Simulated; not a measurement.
Consider the redistribution: `[CH3][Hf]([F])([F])[F]` + `NB(Br)Br` → `[F][Hf]([F])([F])[Br]` + `CB(N)Br`.

Calculated with an electronic-structure code (gas phase, PBE0-D4/def2-TZVP geometries, no zero-point term in ΔE). CCSD(T)/CBS adds triple-zeta CCSD(T) − MP2 to the extrapolated MP2 energy (def2 sets, frozen cores). Functionals use def2-TZVPP. def2 core potentials past Kr. For Br, Hf outer-core shells are correlated without core-valence functions, which leaves a few kJ/mol of doubt a bond. Scalar relativity is left out up to krypton. Each species was taken in one conformer, which may not be the lowest.

```csv
level,ΔE (kJ/mol)
LDA (SPW92),-128.4
PBE-D4,-127.1
revPBE-D4,-126.6
PBE0-D4,-133.5
CCSD/def2-SVP,-135.3
CCSD(T)/def2-SVP,-134.8
CCSD(T)/def2-TZVPP,-133.9
HF/CBS(def2),-156.4
```

Problem. What does CCSD(T)/CBS give? (Estimate.)

Solution. The program gave: -132.3 kJ/mol. The listed levels differ from it by 3.9, 5.2, 5.7, -1.2, -3.0, -2.5, -1.6, -24.1 kJ/mol.

Largest T1 diagnostic among the species: 0.016.

Leaving LDA and LC-ωPBE aside and taking each functional with its dispersion term where it has one, the values, not all of them listed here, spread over 15.3 kJ/mol, from BHLYP-D4 to revPBE-D4. In def2-TZVPP, CCSD(T) changes the Hartree–Fock value by +21.4 kJ/mol (the triples alone add +1.6 kJ/mol) and MP2 changes it by +22.3 kJ/mol. From PBE to PBE0 (25 % exact exchange), in def2-TZVPP and without D4, ΔE moves by −6.2 kJ/mol.

CCSD(T)/CBS has its own doubt, a few kJ/mol and more with outer-core shells, so smaller differences from it don't rank the levels.

Wall times of runs on species here (5 to 9 atoms): revPBE-D4/def2-TZVPP single point (4 runs), 1.4 to 2 s each; BHLYP-D4/def2-TZVPP single point (4 runs), 1.9 to 3.6 s each; CCSD(T)/def2-SVP single point (4 runs), 3.3 to 7.5 s each; PBE0-D4/def2-TZVP vibrational analysis (4 runs), 50 s to 1.9 min each. They ran on 4 threads of various AMD EPYC, Arm Neoverse and Intel Xeon processors. The hosts were shared, so the times are rough. The program was a development build.
